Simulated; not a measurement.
Reactions of ClFHInSe, SMILES `[F][In]([Cl])[SeH]`.

Computed with an electronic-structure code on PBE0-D4/def2-TZVP structures; ΔE is electronic, products minus reactants. CCSD(T)/CBS adds triple-zeta CCSD(T) − MP2 to the extrapolated MP2 energy (def2 sets, frozen cores). This one scheme is used for every species, atoms too. No spin–orbit coupling; open shells (•) take unrestricted orbitals. Spin–orbit coupling would lower the free atoms: a little for Cl, F; clearly for Se; strongly for In. def2 core potentials past Kr. Bonds to Ga, In, Se are less sure, by a few kJ/mol each and by 10 to 20 or more in all where they break to atoms, as the def2 sets lack core-valence functions. Scalar relativity is left out up to krypton. Each species was taken in one conformer, which may not be the lowest.

(1) Order these by ΔE at CCSD(T)/CBS, lowest first. (Estimate.)
A. `[F][In]([Cl])[SeH]` + H₂ → H₂Se + `[F][InH][Cl]`
B. `[F][In]([Cl])[SeH]` + `[GaH3]` → `[GaH2][SeH]` + `[F][InH][Cl]`
C. `[F][In]([Cl])[SeH]` → Cl• + F• + H• + In• + Se•
D. `[F][In]([Cl])[SeH]` + `O[SiH3]` → `[F][In]([Cl])[O][SiH3]` + H₂Se
E. `[F][In]([Cl])[SeH]` + `[Cl][GaH][Cl]` → `[Cl][Ga]([Cl])[SeH]` + `[F][InH][Cl]`
F. `[F][In]([Cl])[SeH]` + `CC[SiH3]` → `CC[SiH2][SeH]` + `[F][InH][Cl]`
G. `[F][In]([Cl])[SeH]` + CH₄ → `[CH3][In]([Cl])[SeH]` + H–F

Largest T1 diagnostic: 0.015, for `[F][In]([Cl])[O][SiH3]`.

Results:

(1) B (-17.8 kJ/mol), E (+3.2 kJ/mol), F (+37.4 kJ/mol), G (+60.2 kJ/mol), D (+78.3 kJ/mol), A (+87.4 kJ/mol), C (+1343.7 kJ/mol).

Wall times of runs on species here (2 to 12 atoms): PBE0-D4/def2-TZVP relaxation (15 runs), 0.15 to 54 s each; PBE0-D4/def2-TZVP vibrational analysis (14 runs), 0.15 s to 2.4 min each. They ran on 2 to 4 threads of various AMD EPYC and Arm Neoverse processors (where recorded). Some hosts were shared, and the program was a development build.
